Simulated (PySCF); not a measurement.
A species of formula C2H8BNO has this rotational fingerprint, computed with PySCF 2.14.0, PBE0-D3(BJ)/def2-SVP geometry optimisation, gas phase:

- Rotational constants: A = 6965, B = 3718, C = 2725 MHz
- Dipole components: |μa| = 0.32 D, |μb| = 4.01 D, |μc| = 2.00 D
- Inertial defect: -23.00 u·Å²
- κ: -0.53

**Question.** Which candidate fits, each taken in the one conformer that was computed?
A. `[BH2-:1]1[CH2:2][O:3][CH2:4][NH2+:5]1` with N5–B1–C2–O3 -7°, B1–C2–O3–C4 34°, C2–O3–C4–N5 -48°, O3–C4–N5–B1 40°
B. `[CH2:1]=[CH:2][O:3][BH2-:4][NH3+:5]` with C1–C2–O3–B4 -157°, C2–O3–B4–N5 87°
C. `[NH3+][B@H-]1CCO1`
D. `[CH3:1][NH:2][B:3]([CH3:4])[OH:5]` with C1–N2–B3–C4 0°, N2–B3–O5–H 180°
E. `[CH2:1]=[CH:2][B@@H-:3]([NH3+:4])[OH:5]` with C1–C2–B3–N4 -2°, C2–B3–O5–H -12°

**Answer.** E. It is C=C[B@@H-]([NH3+])O, an asymmetric top, point group C1. The candidates at the same level (rigid rotor, commonest isotopes):

| SMILES | A (MHz) | B (MHz) | C (MHz) | μa (D) | μb (D) | μc (D) | Δ (u·Å²) | point group | rotor |
| --- | --- | --- | --- | --- | --- | --- | --- | --- | --- |
| [NH3+][B@H-]1CCO1 | 8919 | 4290 | 3503 | 4.44 | 1.31 | 2.64 | -30.19 | C1 | asymmetric top |
| [BH2-]1COC[NH2+]1 | 6959 | 6648 | 3884 | 2.56 | 3.64 | 0.02 | -18.51 | C1 | asymmetric top |
| C=CO[BH2-][NH3+] | 12053 | 2689 | 2453 | 3.66 | 4.51 | 0.38 | -23.89 | C1 | near-prolate asymmetric top |
| CNB(C)O | 7629 | 3662 | 2554 | 0.25 | 0.67 | 0.00 | -6.34 | Cs | asymmetric top |
| C=C[B@@H-]([NH3+])O | 6965 | 3718 | 2725 | 0.32 | 4.01 | 2.00 | -23.00 | C1 | asymmetric top |

`C=CO[BH2-][NH3+]` has A 73 % too high; `CNB(C)O` has A 10 % too high; `[NH3+][B@H-]1CCO1` has C 29 % too high; `[BH2-]1COC[NH2+]1` has B 79 % too high. No structure here is proved a minimum.

Cost: 5 timed runs behind this (PBE0-D3(BJ)/def2-SVP geometry optimisation; inputs of 13 atoms) needed 21 to 43 s of wall time each (median 34 s), on one thread of various Arm Neoverse and Intel Xeon processors. The hosts were shared, so the times are rough.
